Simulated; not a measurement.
Reactions of `NBOC[SiH2]F`.

Computed with an electronic-structure code on PBE0-D4/def2-TZVP structures; ΔE is electronic, products minus reactants. CCSD(T)/CBS is the MP2 limit (def2-TZVPP, def2-QZVPP) plus CCSD(T) − MP2 in def2-TZVPP, frozen cores. This one scheme is used for every species, atoms too. Functionals use def2-TZVPP. Open shells (•) are unrestricted, without spin–orbit coupling. Spin–orbit coupling would lower the free atoms: a little for B, C, F, O, Si. For Ge outer-core shells are correlated without core-valence functions, so the limit isn't a true one: a few kJ/mol of doubt a bond, and 10 to 20 or more in all where bonds break to atoms. Scalar relativity is left out up to krypton. One conformer a species, not always the lowest.

| reaction | B2PLYP (kJ/mol) | HF/CBS(def2) (kJ/mol) | ωB97M-V (kJ/mol) |
| --- | --- | --- | --- |
| `NBOC[SiH2]F` + H–F → `NBOCF` + `F[SiH3]` | 24 | 3 | 28 |
| `NBOC[SiH2]F` + `NC=O` → `NBNC=O` + `OC[SiH2]F` | 40 | 43 | 40 |
| `NBOC[SiH2]F` + `[SH][GeH3]` → `NB[S][GeH3]` + `OC[SiH2]F` | 53 | 67 | 51 |
| `NBOC[SiH2]F` → `CBO[SiH](N)F` | -184 | -199 | -183 |
| `NBOC[SiH2]F` + H₂ → `C[SiH2]F` + `NBO` | -142 | -153 | -138 |
| `NBOC[SiH2]F` → `NBO[SiH2]F` + `[CH2]` (triplet) | 241 | 92 | 258 |
| `NBOC[SiH2]F` → B• + C• + F• + 7 H• + N• + O• + Si• | 4952 | 3679 | 5016 |
| `NBOC[SiH2]F` + NH₃ → `NBN` + `OC[SiH2]F` | 27 | 29 | 26 |
| `NBOC[SiH2]F` + HCl → `NBCl` + `OC[SiH2]F` | 27 | 32 | 27 |
| `NBOC[SiH2]F` + NH₃ → `NBOCN` + `F[SiH3]` | 36 | 24 | 40 |

Q: Give the CCSD(T)/CBS values in the same order. (Best estimate.)

A: The calculation gave: 39, 39, 49, -187, -138, 251, 4994, 30, 29, 42 kJ/mol.

Largest T1 diagnostic: 0.016, for `NC=O`.

Wall-clock times of runs on species here (2 to 13 atoms): PBE0-D4/def2-TZVPP single point (20 runs), 0.05 to 5.5 s each on 2 to 4 threads, plus one NVIDIA H100 GPU for 2 of the runs; PBE0-D4/def2-TZVP vibrational analysis (16 runs), 0.15 s to 4.6 min each on 2 to 4 threads. They ran on various AMD EPYC, Arm Neoverse and Intel Xeon processors (where recorded). Some hosts and some GPUs were shared, so the times are rough. The program was a development build.
